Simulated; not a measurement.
Calculated with an electronic-structure code (gas phase, PBE0-D4/def2-TZVP geometries, no zero-point term in ΔE). CBS: MP2 limit from def2 TZ/QZ plus the TZ coupled-cluster correction, frozen cores. This one scheme is used for every species. DFT in def2-TZVPP. HSE06 is defined as in plane-wave codes. For Ge outer-core shells are correlated without core-valence functions, which leaves a few kJ/mol of doubt a bond. Scalar relativity is left out up to krypton. Each species was taken in one conformer, which may not be the lowest.

`O=C=[N][GeH]([F])[Cl]` + NH₃ → `[NH2][GeH]([F])[Cl]` + `N=C=O`  (ligand exchange at a Ge–N bond)

Problem. Is it downhill or uphill in electronic energy at CCSD(T)/CBS, and by how much? (Best estimate.)

Solution. The program gave: Uphill: ΔE = +26.2 kJ/mol.

Problem. What do these levels give: BLYP-D4, BHLYP-D4, CAM-B3LYP-D4, PBE0, HSE06, HF/CBS(def2)? (An estimate is asked.)

Solution. The program gave: BLYP-D4 23.4, BHLYP-D4 29.5, CAM-B3LYP-D4 24.3, PBE0 22.7, HSE06 22.8, HF/CBS(def2) 34.9 kJ/mol.

Largest T1 diagnostic among the species: 0.018.

From BLYP to BHLYP (50 % exact exchange), in def2-TZVPP and without D4, ΔE moves by +6.4 kJ/mol. Leaving LDA and LC-ωPBE aside and taking each functional with its dispersion term where it has one, the values, not all of them listed here, spread over 8.5 kJ/mol, from PBE-D4 to BHLYP-D4. LDA lies −5.0 kJ/mol from PBE without D4.

Wall times of runs on species here (4 to 7 atoms): LC-wPBE/def2-TZVPP single point, 0.75 s on 2 threads; PBE0-D4/def2-TZVP vibrational analysis (4 runs), 7.5 s to 4.4 min each on 2 to 4 threads. The processor was AMD EPYC 7R13 (where recorded). Some hosts were shared with other jobs. The program was a development build.
